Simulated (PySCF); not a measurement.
PySCF job for CH8Ge2, SMILES [GeH3][CH2][GeH3], PBE/def2-TZVP. Coordinates come from a PBE0-D3(BJ)/def2-SVP optimisation.

```python
import numpy as np
from pyscf import gto, scf, dft, lo
from pyscf.data import radii
from pyscf.prop.polarizability import rks as pol

mol = gto.M(
    atom='''
    Ge    1.64447391    0.00000000   -0.10313764
    C    -0.00000000   -0.00000000    0.95701582
    Ge   -1.64447391    0.00000000   -0.10313764
    H     2.88001302   -0.00000000    0.81875348
    H     1.69148620   -1.25242267   -0.99965559
    H     1.69148620    1.25242267   -0.99965557
    H    -0.00000000    0.88707132    1.60991463
    H     0.00000001   -0.88707133    1.60991462
    H    -1.69148620   -1.25242267   -0.99965558
    H    -1.69148621    1.25242267   -0.99965557
    H    -2.88001302   -0.00000001    0.81875350
    ''',
    basis='def2-TZVP',
    charge=0,
    spin=0,
    symmetry=True,
    max_memory=1600,
    verbose=4,
)
mf = dft.RKS(mol, xc='pbe').density_fit(auxbasis='def2-universal-jkfit')
mf.grids.level = 3
mf.conv_tol = 1e-10
mf.max_cycle = 100
mf.kernel()
mf.analyze()

# [left out here: the lines that compute and print the populations, bond orders and multipoles]
```

Log of the run:

```
PySCF version 2.14.0

[INPUT] verbose = 4
[INPUT] num. atoms = 11
[INPUT] num. electrons = 78
[INPUT] charge = 0
[INPUT] spin (= nelec alpha-beta = 2S) = 0
[INPUT] symmetry True subgroup None
[INPUT] Mole.unit = angstrom
[INPUT] Symbol           X                Y                Z      unit          X                Y                Z       unit  Magmom
[INPUT]  1 Ge     1.644473910000   0.000000000000  -0.103137640000 AA    3.107605308893   0.000000000000  -0.194901892734 Bohr   0.0
[INPUT]  2 C      0.000000000000   0.000000000000   0.957015820000 AA    0.000000000000   0.000000000000   1.808497796676 Bohr   0.0
[INPUT]  3 Ge    -1.644473910000   0.000000000000  -0.103137640000 AA   -3.107605308893   0.000000000000  -0.194901892734 Bohr   0.0
[INPUT]  4 H      2.880013020000   0.000000000000   0.818753480000 AA    5.442435842982   0.000000000000   1.547219840735 Bohr   0.0
[INPUT]  5 H      1.691486200000  -1.252422670000  -0.999655590000 AA    3.196445661481  -2.366735838497  -1.889075283991 Bohr   0.0
[INPUT]  6 H      1.691486200000   1.252422670000  -0.999655570000 AA    3.196445661481   2.366735838497  -1.889075246196 Bohr   0.0
[INPUT]  7 H      0.000000000000   0.887071320000   1.609914630000 AA    0.000000000000   1.676321847756   3.042297734630 Bohr   0.0
[INPUT]  8 H      0.000000010000  -0.887071330000   1.609914620000 AA    0.000000018897  -1.676321866654   3.042297715733 Bohr   0.0
[INPUT]  9 H     -1.691486200000  -1.252422670000  -0.999655580000 AA   -3.196445661481  -2.366735838497  -1.889075265093 Bohr   0.0
[INPUT] 10 H     -1.691486210000   1.252422670000  -0.999655570000 AA   -3.196445680379   2.366735838497  -1.889075246196 Bohr   0.0
[INPUT] 11 H     -2.880013020000  -0.000000010000   0.818753500000 AA   -5.442435842982  -0.000000018897   1.547219878529 Bohr   0.0

nuclear repulsion = 403.970665920717
point group symmetry = C2v
symmetry origin: [-2.27738056e-17 -4.84545164e-10 -2.90727097e-09]
[...]
MO #117 (A2 #17), energy= 1.76451443190157 occ= 0
MO #118 (B1 #36), energy= 1.79239561468273 occ= 0
MO #119 (A1 #43), energy= 1.7975424703696 occ= 0
MO #120 (A2 #18), energy= 1.84886501547869 occ= 0
MO #121 (B2 #24), energy= 1.85609207231465 occ= 0
MO #122 (A1 #44), energy= 1.86513710486212 occ= 0
MO #123 (B2 #25), energy= 1.88948935383492 occ= 0
MO #124 (A2 #19), energy= 1.92134436408581 occ= 0
MO #125 (B1 #37), energy= 1.92960294212011 occ= 0
MO #126 (B1 #38), energy= 2.06096527781521 occ= 0
MO #127 (A1 #45), energy= 2.14963876853888 occ= 0
MO #128 (A2 #20), energy= 2.15247228911422 occ= 0
MO #129 (B2 #26), energy= 2.20062890377007 occ= 0
MO #130 (A1 #46), energy= 2.22164467073776 occ= 0
MO #131 (B1 #39), energy= 2.25972060380438 occ= 0
MO #132 (A1 #47), energy= 2.27392128695901 occ= 0
MO #133 (A2 #21), energy= 2.28479682868039 occ= 0
MO #134 (A1 #48), energy= 2.31671596318116 occ= 0
MO #135 (B1 #40), energy= 2.31849444783925 occ= 0
MO #136 (B2 #27), energy= 2.35021194908597 occ= 0
MO #137 (A1 #49), energy= 2.47951804619915 occ= 0
MO #138 (B2 #28), energy= 2.4854693075725 occ= 0
MO #139 (B1 #41), energy= 2.51704524862228 occ= 0
MO #140 (B1 #42), energy= 2.53388647409197 occ= 0
MO #141 (A2 #22), energy= 2.56528551298904 occ= 0
MO #142 (A1 #50), energy= 2.56783903705661 occ= 0
MO #143 (B2 #29), energy= 2.63394671954296 occ= 0
MO #144 (B1 #43), energy= 2.64663744695085 occ= 0
MO #145 (A1 #51), energy= 2.65966244934744 occ= 0
MO #146 (B1 #44), energy= 2.69993025010118 occ= 0
MO #147 (A1 #52), energy= 2.70138495261182 occ= 0
MO #148 (B2 #30), energy= 2.71633952273781 occ= 0
MO #149 (A1 #53), energy= 2.7497177348069 occ= 0
MO #150 (A2 #23), energy= 2.80103295147775 occ= 0
MO #151 (B2 #31), energy= 2.86949354263057 occ= 0
MO #152 (B1 #45), energy= 2.87395079944782 occ= 0
MO #153 (A1 #54), energy= 2.91944127887943 occ= 0
MO #154 (A2 #24), energy= 2.92884457401516 occ= 0
MO #155 (B1 #46), energy= 3.07847565100089 occ= 0
MO #156 (A2 #25), energy= 3.14731131072845 occ= 0
MO #157 (A1 #55), energy= 3.18082948801878 occ= 0
MO #158 (B2 #32), energy= 3.21705804264012 occ= 0
MO #159 (A2 #26), energy= 3.27149763987765 occ= 0
MO #160 (B1 #47), energy= 3.28167634408603 occ= 0
MO #161 (A1 #56), energy= 3.28988124005938 occ= 0
MO #162 (B1 #48), energy= 3.52823601040786 occ= 0
MO #163 (B2 #33), energy= 3.53279208047062 occ= 0
MO #164 (A1 #57), energy= 3.62063322270149 occ= 0
MO #165 (B2 #34), energy= 4.10658963262173 occ= 0
MO #166 (A1 #58), energy= 4.19399483207397 occ= 0
MO #167 (B2 #35), energy= 4.23224387248478 occ= 0
MO #168 (A2 #27), energy= 4.23627978229139 occ= 0
MO #169 (B1 #49), energy= 4.24348279861182 occ= 0
MO #170 (A1 #59), energy= 4.25356199760403 occ= 0
MO #171 (A1 #60), energy= 4.66921278760224 occ= 0
MO #172 (B1 #50), energy= 4.67854545880592 occ= 0
MO #173 (B1 #51), energy= 5.8206540986429 occ= 0
MO #174 (A1 #61), energy= 5.85651150343634 occ= 0
MO #175 (A1 #62), energy= 21.8275119564829 occ= 0
 ** Mulliken pop on meta-lowdin orthogonal AOs  **
 ** Mulliken pop  **
pop of  0 Ge 1s           1.99998
pop of  0 Ge 2s           1.99965
pop of  0 Ge 3s           1.99891
pop of  0 Ge 4s           1.16792
pop of  0 Ge 5s           0.00316
pop of  0 Ge 6s           0.00110
pop of  0 Ge 2px          1.99995
pop of  0 Ge 2py          1.99995
pop of  0 Ge 2pz          1.99995
pop of  0 Ge 3px          1.99979
pop of  0 Ge 3py          1.99982
pop of  0 Ge 3pz          1.99981
pop of  0 Ge 4px          0.78319
pop of  0 Ge 4py          0.87501
pop of  0 Ge 4pz          0.83653
pop of  0 Ge 5px          0.00604
pop of  0 Ge 5py          0.00702
pop of  0 Ge 5pz          0.00662
pop of  0 Ge 6px          0.00016
pop of  0 Ge 6py          0.00012
pop of  0 Ge 6pz          0.00013
pop of  0 Ge 3dxy         1.99904
pop of  0 Ge 3dyz         1.99848
pop of  0 Ge 3dz^2        1.99905
pop of  0 Ge 3dxz         1.99851
pop of  0 Ge 3dx2-y2      1.99851
pop of  0 Ge 4dxy         0.00063
pop of  0 Ge 4dyz         0.00335
pop of  0 Ge 4dz^2        0.00093
pop of  0 Ge 4dxz         0.00273
pop of  0 Ge 4dx2-y2      0.00307
pop of  0 Ge 5dxy         0.00027
pop of  0 Ge 5dyz         0.00069
pop of  0 Ge 5dz^2        0.00045
pop of  0 Ge 5dxz         0.00052
pop of  0 Ge 5dx2-y2      0.00059
pop of  0 Ge 6dxy         0.00020
pop of  0 Ge 6dyz         0.00037
pop of  0 Ge 6dz^2        0.00017
pop of  0 Ge 6dxz         0.00048
pop of  0 Ge 6dx2-y2      0.00053
pop of  0 Ge 4f-3         0.00001
pop of  0 Ge 4f-2         0.00002
pop of  0 Ge 4f-1         0.00003
pop of  0 Ge 4f+0         0.00004
pop of  0 Ge 4f+1         0.00003
pop of  0 Ge 4f+2         0.00153
pop of  0 Ge 4f+3         0.00008
pop of  1 C 1s            1.99986
pop of  1 C 2s            1.10723
pop of  1 C 3s            0.00108
pop of  1 C 4s            0.00229
pop of  1 C 5s            0.00019
pop of  1 C 2px           1.16694
pop of  1 C 2py           1.13244
pop of  1 C 2pz           1.16324
pop of  1 C 3px           0.00094
pop of  1 C 3py           0.00112
pop of  1 C 3pz           0.00148
pop of  1 C 4px           0.00047
pop of  1 C 4py           0.00052
pop of  1 C 4pz           0.00024
pop of  1 C 3dxy          0.00014
pop of  1 C 3dyz          0.00080
pop of  1 C 3dz^2         0.00028
pop of  1 C 3dxz          0.00040
pop of  1 C 3dx2-y2       0.00062
pop of  1 C 4dxy          0.00007
pop of  1 C 4dyz          0.00035
pop of  1 C 4dz^2         0.00015
pop of  1 C 4dxz          0.00005
pop of  1 C 4dx2-y2       0.00022
pop of  1 C 4f-3          0.00003
pop of  1 C 4f-2          0.00001
pop of  1 C 4f-1          0.00003
pop of  1 C 4f+0          0.00004
pop of  1 C 4f+1          0.00003
pop of  1 C 4f+2          0.00148
pop of  1 C 4f+3          0.00002
pop of  2 Ge 1s           1.99998
pop of  2 Ge 2s           1.99965
pop of  2 Ge 3s           1.99891
pop of  2 Ge 4s           1.16792
pop of  2 Ge 5s           0.00316
pop of  2 Ge 6s           0.00110
pop of  2 Ge 2px          1.99995
pop of  2 Ge 2py          1.99995
pop of  2 Ge 2pz          1.99995
pop of  2 Ge 3px          1.99979
pop of  2 Ge 3py          1.99982
pop of  2 Ge 3pz          1.99981
pop of  2 Ge 4px          0.78319
pop of  2 Ge 4py          0.87501
pop of  2 Ge 4pz          0.83653
pop of  2 Ge 5px          0.00604
pop of  2 Ge 5py          0.00702
pop of  2 Ge 5pz          0.00662
pop of  2 Ge 6px          0.00016
pop of  2 Ge 6py          0.00012
pop of  2 Ge 6pz          0.00013
pop of  2 Ge 3dxy         1.99904
pop of  2 Ge 3dyz         1.99848
pop of  2 Ge 3dz^2        1.99905
pop of  2 Ge 3dxz         1.99851
pop of  2 Ge 3dx2-y2      1.99851
pop of  2 Ge 4dxy         0.00063
pop of  2 Ge 4dyz         0.00335
pop of  2 Ge 4dz^2        0.00093
pop of  2 Ge 4dxz         0.00273
pop of  2 Ge 4dx2-y2      0.00307
pop of  2 Ge 5dxy         0.00027
pop of  2 Ge 5dyz         0.00069
pop of  2 Ge 5dz^2        0.00045
pop of  2 Ge 5dxz         0.00052
pop of  2 Ge 5dx2-y2      0.00059
pop of  2 Ge 6dxy         0.00020
pop of  2 Ge 6dyz         0.00037
pop of  2 Ge 6dz^2        0.00017
pop of  2 Ge 6dxz         0.00048
pop of  2 Ge 6dx2-y2      0.00053
pop of  2 Ge 4f-3         0.00001
pop of  2 Ge 4f-2         0.00002
pop of  2 Ge 4f-1         0.00003
pop of  2 Ge 4f+0         0.00004
pop of  2 Ge 4f+1         0.00003
pop of  2 Ge 4f+2         0.00153
pop of  2 Ge 4f+3         0.00008
pop of  3 H 1s            1.04286
pop of  3 H 2s            0.00304
pop of  3 H 3s            0.00041
pop of  3 H 2px           0.00118
pop of  3 H 2py           0.00004
pop of  3 H 2pz           0.00071
pop of  4 H 1s            1.04521
pop of  4 H 2s            0.00293
pop of  4 H 3s            0.00043
pop of  4 H 2px           0.00005
pop of  4 H 2py           0.00126
pop of  4 H 2pz           0.00067
pop of  5 H 1s            1.04521
pop of  5 H 2s            0.00293
pop of  5 H 3s            0.00043
pop of  5 H 2px           0.00005
pop of  5 H 2py           0.00126
pop of  5 H 2pz           0.00067
pop of  6 H 1s            0.85706
pop of  6 H 2s            0.00379
pop of  6 H 3s            0.00246
pop of  6 H 2px           0.00021
pop of  6 H 2py           0.00033
pop of  6 H 2pz           0.00029
pop of  7 H 1s            0.85706
pop of  7 H 2s            0.00379
pop of  7 H 3s            0.00246
pop of  7 H 2px           0.00021
pop of  7 H 2py           0.00033
pop of  7 H 2pz           0.00029
pop of  8 H 1s            1.04521
pop of  8 H 2s            0.00293
pop of  8 H 3s            0.00043
pop of  8 H 2px           0.00005
pop of  8 H 2py           0.00126
pop of  8 H 2pz           0.00067
pop of  9 H 1s            1.04521
pop of  9 H 2s            0.00293
pop of  9 H 3s            0.00043
pop of  9 H 2px           0.00005
pop of  9 H 2py           0.00126
pop of  9 H 2pz           0.00067
pop of  10 H 1s           1.04286
pop of  10 H 2s           0.00304
pop of  10 H 3s           0.00041
pop of  10 H 2px          0.00118
pop of  10 H 2py          0.00004
pop of  10 H 2pz          0.00071
 [note: PySCF takes these on meta-Lowdin orbitals]
 ** Mulliken atomic charges  **
charge of    0Ge =      0.30488
charge of    1C =     -0.58277
charge of    2Ge =      0.30488
charge of    3H =     -0.04825
charge of    4H =     -0.05056
charge of    5H =     -0.05056
charge of    6H =      0.13587
charge of    7H =      0.13587
charge of    8H =     -0.05056
charge of    9H =     -0.05056
charge of   10H =     -0.04825
Dipole moment(X, Y, Z, Debye): -0.00000, -0.00000,  0.75420
Mulliken charges [ 0.0899 -0.441   0.0899 -0.0092 -0.0054 -0.0054  0.1506  0.1506 -0.0054
 -0.0054 -0.0092] spin [0. 0. 0. 0. 0. 0. 0. 0. 0. 0. 0.]
lowdin charges [ 0.3349 -0.6315  0.3349 -0.0547 -0.0547 -0.0547  0.1449  0.1449 -0.0547
 -0.0547 -0.0547] spin [0. 0. 0. 0. 0. 0. 0. 0. 0. 0. 0.]
meta_lowdin charges [ 0.3049 -0.5828  0.3049 -0.0483 -0.0506 -0.0506  0.1359  0.1359 -0.0506
 -0.0506 -0.0483] spin [0. 0. 0. 0. 0. 0. 0. 0. 0. 0. 0.]
IAO charges [ 0.4274 -0.734   0.4274 -0.0725 -0.0761 -0.0761  0.1644  0.1644 -0.0761
 -0.0761 -0.0725] spin [0. 0. 0. 0. 0. 0. 0. 0. 0. 0. 0.]
bond order Ge1-C2: Mayer 0.937, Wiberg (Lowdin) 1.211
bond order Ge1-Ge3: Mayer 0.036, Wiberg (Lowdin) 0.178
bond order C2-Ge3: Mayer 0.937, Wiberg (Lowdin) 1.211
bond order Ge1-H4: Mayer 0.933, Wiberg (Lowdin) 0.950
bond order Ge1-H5: Mayer 0.939, Wiberg (Lowdin) 0.957
bond order Ge1-H6: Mayer 0.939, Wiberg (Lowdin) 0.957
bond order C2-H7: Mayer 0.926, Wiberg (Lowdin) 0.860
bond order C2-H8: Mayer 0.926, Wiberg (Lowdin) 0.860
bond order Ge3-H9: Mayer 0.939, Wiberg (Lowdin) 0.957
bond order Ge3-H10: Mayer 0.939, Wiberg (Lowdin) 0.957
bond order Ge3-H11: Mayer 0.933, Wiberg (Lowdin) 0.950
dipole / D [-0.     -0.      0.7542] traceless quadrupole (Buckingham) / D A [[-2.591 -0.    -0.   ]
 [-0.     1.196  0.   ]
 [-0.     0.     1.395]]
ESP charges [ 0.1641 -0.2662  0.1641 -0.0569 -0.0434 -0.0434  0.1127  0.1127 -0.0434
 -0.0434 -0.0569]
Isotropic polarizability 77.7669249707
Polarizability anisotropy 24.4684913454
```

The calculation finished and met its thresholds.

Cost: roughly 70 core-seconds.
